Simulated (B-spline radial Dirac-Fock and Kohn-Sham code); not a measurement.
Ionisation of each subshell: Sg³⁵⁺

System: seaborgium as Sg³⁵⁺, [Xe] 4f14 5d3 (predicted ground configuration); nuclear rms radius 5.9666 fm (A = 269).

Input file task.json (cfg lists n, l and occupation; rrms is the nuclear radius in fm):

```json
{"items": [{
  "Z": 106,
  "q": 35,
  "cfg": [[1, 0, 2], [2, 0, 2], [2, 1, 6], [3, 0, 2], [3, 1, 6], [3, 2, 10], [4, 0, 2], [4, 1, 6], [4, 2, 10], [4, 3, 14], [5, 0, 2], [5, 1, 6], [5, 2, 3]],
  "A": 269,
  "rrms": 5.9666,
  "do": ["binding"]
}]}
```

Launch: `python xray_run.py task.json out`

The computed values come from a B-spline atomic structure program: Dirac-Fock energy differences between relaxed states, corrected for Breit and QED terms. Correlation and solid-state effects are left out. Energies are counted from the vacuum level.

All terms are in eV, carry their sign (relaxation lowers the binding energy) and add up to the binding energy; ⟨r⟩ is the mean radius of the orbital in the initial state.

```tsv
subshell	−ε (Koopmans)	relaxation	Breit	self-energy	vacuum polarisation	binding energy	⟨r⟩ (bohr)
1s	167222.5	-103.33	-800.37	-627.01	197.69	165889.5	0.011
2s	34213.5	-54.54	-108.44	-114.43	35.89	33972.0	0.045
2p1/2	33194.7	-61.74	-179.97	-20.03	7.22	32940.1	0.035
2p3/2	25217.0	-51.89	-83.31	-10.52	-0.96	25070.3	0.048
3s	9933.7	-25.46	-23.34	-26.79	8.63	9866.8	0.117
3p1/2	9461.5	-27.44	-38.57	-5.44	1.94	9392.0	0.109
3p3/2	7537.1	-22.45	-16.94	-3.02	-0.31	7494.4	0.131
3d3/2	6815.9	-26.47	-16.21	1.43	-0.35	6774.3	0.112
3d5/2	6467.0	-24.95	-10.95	0.61	-0.32	6431.4	0.118
4s	3563.3	-7.36	-6.33	-7.60	2.47	3544.5	0.251
4p1/2	3338.3	-7.71	-10.34	-1.42	0.54	3319.4	0.247
4p3/2	2788.8	-5.65	-4.10	-0.77	-0.11	2778.2	0.286
4d3/2	2438.8	-6.25	-3.55	0.45	-0.12	2429.4	0.278
4d5/2	2343.7	-5.70	-2.17	0.23	-0.11	2336.0	0.288
4f5/2	1888.4	-6.89	-0.98	0.46	-0.09	1880.9	0.267
4f7/2	1861.0	-6.58	-0.34	0.36	-0.09	1854.4	0.272
5s	1617.5	-1.08	-2.08	-2.42	0.79	1612.7	0.484
5p1/2	1510.6	-1.12	-3.21	-0.43	0.17	1506.0	0.490
5p3/2	1335.6	-0.78	-1.28	-0.23	-0.04	1333.2	0.550
5d	1166.2	-0.69	-0.78	0.11	-0.04	1164.8	0.581
```

For the deepest level, K (1s), the Breit terms make up -0.482 % of the binding energy, QED -0.259 % and orbital relaxation -0.062 %.

Spin-orbit splittings: 2p 7869.8 eV, 3p 1897.6 eV, 3d 342.9 eV, 4p 541.2 eV, 4d 93.40 eV, 4f 26.49 eV, 5p 172.8 eV.

Going to the tabulated ground configuration of the next ion removes an electron from O4,5 (5d), computed at 1164.8 eV. NIST lists 1181 ± 5 eV as the ionisation energy of this species (theoretical), +16.21 eV from the computed value. Where a p, d or f shell is open in either ion the computed value averages over both j values and all terms, while the table refers to the lowest levels; that difference holds spin-orbit splitting (largest in heavy or highly charged ions), term energies where several electrons share open shells, and correlation, and it can reach 10 % or more.
